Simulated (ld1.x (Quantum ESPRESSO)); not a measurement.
**Logarithmic derivatives: V (Z = 23), PAW**

- Element: V
- Generator: ld1.x (Quantum ESPRESSO) 7.5
- Type: PAW
- Functional: revPBE
- Relativity: scalar-relativistic
- Frozen core: [Ne]
- Valence charge: 13
- Reference configuration: 3s2 3p6 3d3 4s2 4p0
- Partial waves: 3s (bound): rcut 1.25, rcutus 1.50 bohr; 4s (bound): rcut 1.25, rcutus 1.50 bohr; 3p (bound): rcut 1.70, rcutus 2.05 bohr; 4p (bound, empty): rcut 1.70, rcutus 2.05 bohr; 3d (bound): rcut 0.95, rcutus 1.30 bohr; 3d channel at 1 Ry: rcut 0.95, rcutus 1.30 bohr
- Local potential: all-electron potential smoothed inside 1.30 bohr (lloc = -1)
- Core correction: a·sin(br)/r model core inside 0.60 bohr
- Augmentation charge: PSQ, inside the norm-conserving radii

The phase is arctan(r·u′/u) with u = r·R(r), unwrapped; energies in Ry, scanned from -7 to 5 Ry. A pole is an energy at which the radial function vanishes at the test radius. The pseudo phase is shifted by a multiple of π to meet the all-electron one at the reference energy, and phase errors are pseudo minus all-electron; the curves can meet again beyond the range given. Levels narrower than the energy grid can be missing from the lists of poles.

Q: For each channel, where are the poles, and over which energies does the pseudopotential scatter like the atom?

A:

```csv
channel,radius (bohr),reference energy (Ry),"poles, all-electron","poles, pseudo",unbroken range about the reference energy with phases within 0.05 rad,phase error 1 Ry above the reference energy (rad)
s,2.24,-0.34,"-5.10, 4.01","-5.10, 4.02",the whole range,+0.000
p,2.24,-0.10,-3.10,"-3.09, -1.22, 2.63",-0.8 to 0.4,-0.469
d,2.24,-0.38,0.05,0.05,the whole range,+0.000
```

The ghost test of this file was not conclusive. Its overlap operator is not positive definite in a basis up to 400 Ry (lowest eigenvalue p -3.41), so the file is unfit for use: the generalised eigenproblem breaks down once the basis is large enough, and its test numbers describe a broken file.

Phases in the s channel:

```tsv
E (Ry)	all-electron	pseudo
-7.00	1.377	1.377
-6.74	1.370	1.370
-6.48	1.362	1.362
-6.22	1.352	1.352
-5.96	1.337	1.337
-5.70	1.310	1.310
-5.44	1.231	1.231
-5.18	-1.257	-1.256
-4.92	-1.697	-1.697
-4.66	-1.746	-1.746
-4.40	-1.769	-1.769
-4.14	-1.786	-1.786
-3.88	-1.800	-1.800
-3.62	-1.815	-1.815
-3.36	-1.829	-1.829
-3.10	-1.845	-1.845
-2.84	-1.862	-1.862
-2.58	-1.881	-1.881
-2.32	-1.903	-1.903
-2.06	-1.930	-1.930
-1.80	-1.962	-1.962
-1.54	-2.002	-2.002
-1.28	-2.052	-2.052
-1.02	-2.119	-2.119
-0.76	-2.210	-2.210
-0.50	-2.340	-2.340
-0.24	-2.534	-2.534
0.02	-2.825	-2.825
0.28	-3.216	-3.215
0.54	-3.620	-3.620
0.80	-3.936	-3.935
1.06	-4.149	-4.149
1.32	-4.292	-4.291
1.58	-4.391	-4.390
1.84	-4.463	-4.462
2.10	-4.517	-4.517
2.36	-4.560	-4.559
2.62	-4.595	-4.594
2.88	-4.624	-4.623
3.14	-4.648	-4.648
3.40	-4.670	-4.669
3.66	-4.689	-4.688
3.92	-4.707	-4.706
4.18	-4.723	-4.722
4.44	-4.738	-4.737
4.70	-4.753	-4.752
4.96	-4.767	-4.766
```

Run time: the calculation behind this took 2.1 s of wall time on one thread (processor not recorded).
